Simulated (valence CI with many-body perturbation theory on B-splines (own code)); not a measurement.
Results of a calculation; reference values are marked as such.
# Hyperfine factors and g values of Bk LXXXV

Method: relativistic CI+MBPT: three valence electrons over a frozen Dirac-Fock core [Ne], radial functions for each j: 11 s, 11 p, 9 d, 7 f, 5 g, 2 h, 1 i, with the one-electron correlation potential Σ1, the two-electron term Σ2, the three-electron term Σ3, Breit, model QED; selected CI, second order for the rest (own B-spline code, finite nucleus).

No measured spectrum was set against this ion. As an estimate, large intervals hold to a few tenths of a per cent, small ones and those within an open d or f shell to about a per cent.

A/g_I is the dipole constant over the nuclear g factor μ/I (μ in nuclear magnetons, uniformly magnetised nucleus), B/Q the quadrupole constant per barn. Both hold the static response of the core; the bare values leave it out. Large factors of s and p1/2 electrons are usually good to 5 to 10 %; those of open d and f shells near neutrality can be off by tens of per cent, and small factors of p3/2, d and f electrons come from cancelling terms and can be off by a factor of two or in sign, in half-filled shells by more. B is blank for J = 1/2, where it vanishes, and for nearly pure S terms. Energies count from the lowest level.

Levels are named by their leading jj configuration (3d3/2^4 stands for four electrons in 3d with j = 3/2), which in mixed levels can hold well under half, so a name can repeat and another be missing. Letters in brackets count levels of one name in rising energy.

| Level | E (eV) | g | A/g_I (MHz) | A/g_I bare | B/Q (MHz/b) | B/Q bare |
| --- | --- | --- | --- | --- | --- | --- |
| (3s^2 3p1/2) J=1/2 | 0.0 | 0.629 | 9260000 | 9130000 |  |  |
| (3s 3p1/2^2) J=1/2 | 266.7 | 2.013 | 2.50e+07 | 2.46e+07 |  |  |
| (3s^2 3p3/2) J=3/2 | 1384.0 | 1.309 | 579000 | 575000 | 1240000 | 1230000 |
| (3s 3p1/2 3p3/2) J=3/2 [a] | 1604.4 | 1.585 | 4800000 | 4720000 | 1020000 | 1010000 |
| (3s 3p1/2 3p3/2) J=5/2 | 1631.3 | 1.311 | 7170000 | 7050000 | 1130000 | 1120000 |
| (3s 3p1/2 3p3/2) J=3/2 [b] | 1653.3 | 0.962 | 1080000 | 1070000 | 433000 | 431000 |
| (3s 3p1/2 3p3/2) J=1/2 | 1674.3 | 1.292 | -1.05e+07 | -1.03e+07 |  |  |
| (3s^2 3d3/2) J=3/2 | 1723.0 | 0.840 | -19300 | -4410 | 359000 | 360000 |
| (3s 3p1/2 3d3/2) J=3/2 [a] | 1898.4 | 0.622 | -1680000 | -1640000 | 320000 | 323000 |
| (3p1/2^2 3p3/2) J=3/2 | 1926.2 | 1.136 | 1830000 | 1810000 | 831000 | 823000 |
| (3s 3p1/2 3d3/2) J=5/2 | 1927.8 | 0.994 | 7030000 | 6920000 | 169000 | 174000 |
| (3s 3p1/2 3d3/2) J=1/2 | 1968.5 | 0.413 | -1.09e+07 | -1.07e+07 |  |  |
| (3s 3p1/2 3d3/2) J=3/2 [b] | 1987.1 | 1.254 | 5360000 | 5280000 | 382000 | 380000 |
| (3s^2 3d5/2) J=5/2 | 1987.2 | 1.178 | 162000 | 168000 | 244000 | 247000 |
| (3s 3p1/2 3d5/2) J=5/2 [a] | 2212.9 | 1.340 | 2250000 | 2220000 | 229000 | 231000 |
| (3p1/2^2 3d3/2) J=3/2 | 2220.2 | 0.770 | 317000 | 321000 | 224000 | 229000 |
| (3s 3p1/2 3d5/2) J=7/2 | 2235.5 | 1.216 | 4980000 | 4910000 | 143000 | 146000 |
| (3s 3p1/2 3d5/2) J=5/2 [b] | 2249.8 | 1.023 | -56900 | -43100 | 218000 | 220000 |
| (3s 3p1/2 3d5/2) J=3/2 | 2254.0 | 1.113 | -6550000 | -6420000 | 131000 | 133000 |
| (3p1/2^2 3d5/2) J=5/2 | 2529.5 | 1.178 | 103000 | 117000 | 203000 | 206000 |
| (3s 3p3/2^2) J=5/2 | 3003.6 | 1.432 | 5480000 | 5390000 | 117000 | 116000 |
| (3s 3p3/2^2) J=1/2 | 3057.6 | 1.943 | 2.51e+07 | 2.47e+07 |  |  |
| (3s 3p3/2^2) J=3/2 | 3067.8 | 1.178 | -4330000 | -4240000 | -96000 | -95000 |
| (3s 3p3/2 3d3/2) J=5/2 [a] | 3281.2 | 1.190 | 3910000 | 3850000 | 80100 | 79400 |
| (3p1/2 3p3/2^2) J=3/2 | 3295.7 | 1.415 | 1170000 | 1160000 | -72500 | -72700 |
| (3s 3p3/2 3d3/2) J=1/2 [a] | 3312.3 | 2.031 | 1.68e+07 | 1.65e+07 |  |  |
| (3s 3p3/2 3d3/2) J=3/2 [a] | 3314.8 | 1.235 | 350000 | 355000 | 68400 | 64800 |
| (3p1/2 3p3/2^2) J=1/2 | 3322.9 | 0.734 | 2650000 | 2610000 |  |  |
| (3s 3p3/2 3d3/2) J=7/2 | 3322.9 | 1.189 | 3940000 | 3880000 | 1440000 | 1430000 |
| (3s 3p3/2 3d3/2) J=5/2 [b] | 3328.5 | 1.131 | 897000 | 894000 | 700000 | 693000 |
| (3s 3p3/2 3d3/2) J=3/2 [b] | 3367.8 | 1.004 | 1410000 | 1390000 | -603000 | -596000 |
| (3s 3p3/2 3d3/2) J=5/2 [c] | 3382.8 | 0.992 | -294000 | -277000 | 533000 | 533000 |
| (3s 3p3/2 3d3/2) J=1/2 [b] | 3394.9 | 0.615 | 6960000 | 6850000 |  |  |
| (3p1/2 3p3/2 3d3/2) J=5/2 [a] | 3562.4 | 0.944 | 2440000 | 2400000 | -85300 | -82700 |
| (3s 3p3/2 3d5/2) J=9/2 | 3568.0 | 1.308 | 3040000 | 3000000 | 1490000 | 1480000 |
| (3p1/2 3p3/2 3d3/2) J=3/2 [a] | 3575.6 | 0.868 | 1370000 | 1360000 | -682000 | -675000 |
| (3p1/2 3p3/2 3d3/2) J=1/2 [a] | 3580.3 | 0.166 | 4680000 | 4600000 |  |  |
| (3p1/2 3p3/2 3d3/2) J=7/2 | 3587.6 | 0.992 | 1670000 | 1650000 | 1420000 | 1410000 |
| (3s 3p3/2 3d5/2) J=5/2 [a] | 3599.0 | 1.333 | 4660000 | 4590000 | -672000 | -664000 |
| (3s 3p3/2 3d5/2) J=7/2 [a] | 3609.3 | 1.263 | 2110000 | 2080000 | 609000 | 606000 |

Run time: the run behind this took 1.7 min of wall time on one thread of Arm Neoverse V1. The host was shared with other jobs.
